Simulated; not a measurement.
Bi12+, 71 electrons, occupied as [Xe] 4f14 5d2.75 5f0.25 (fractional occupations, a model configuration).

Calculated with a radial shooting solver on a logarithmic mesh with Libxc functionals: scalar-relativistic Kohn-Sham, Wu-Cohen GGA, spin-polarised, spherical densities, finite nucleus; open shells are filled with parallel spins first (spin-orbit coupling, left out, can overturn this in heavy ions); Fermi nuclear charge, rms radius 5.5211 fm.

Energy parts (eV):
part                       energy
total                  -584477.80
kinetic                 662577.80
electron-nucleus      -1445157.40
Hartree                 208581.58
exchange-correlation    -10479.78

Orbitals (lengths in bohr, moments of r in powers of bohr; <r^-3> diverges for s and p1/2):
orbital,occ.,eigenvalue (eV),<1/r>,<r^-3>
1s up,1,-90831.75,103.2,-
1s down,1,-90831.75,103.2,-
2s up,1,-16503.51,24.25,-
2s down,1,-16503.06,24.25,-
2p up,3,-14157.52,21.22,31030
2p down,3,-14157.15,21.22,31030
3s up,1,-4148.921,8.989,-
3s down,1,-4148.700,8.989,-
3p up,3,-3478.222,8.112,7237
3p down,3,-3477.983,8.112,7237
3d up,5,-2802.967,7.606,872.2
3d down,5,-2802.611,7.606,872.2
4s up,1,-1117.986,3.882,-
4s down,1,-1117.516,3.882,-
4p up,3,-897.7776,3.486,1798
4p down,3,-897.3219,3.486,1797
4d up,5,-645.6309,3.140,192.7
4d down,5,-645.0937,3.141,192.7
4f up,7,-367.7271,2.765,39.95
4f down,7,-367.0610,2.769,40.06
5s up,1,-364.4462,1.702,-
5s down,1,-361.6026,1.711,-
5p up,3,-298.2909,1.502,395.5
5p down,3,-294.9410,1.509,400.7
5d up,2.75,-219.6332,1.268,36.32
5d down,0,-215.9061,1.271,36.64
5f up,0.25,-142.8392,0.9730,5.654
5f down,0,-139.3122,0.9655,5.550

The highest occupied level is 5f up at -142.84 eV. The configuration is held as typed, so some empty levels lie below it. Spin moment in Bohr magnetons: 3. The spin density at the nucleus is -35.49 e/bohr^3 (1s -0.63, 2s -4.95, 3s -0.35, 4s 4.61, 5s -34.17).

Time and hardware: the calculation behind this took 0.27 s of wall time on one thread (processor not recorded).
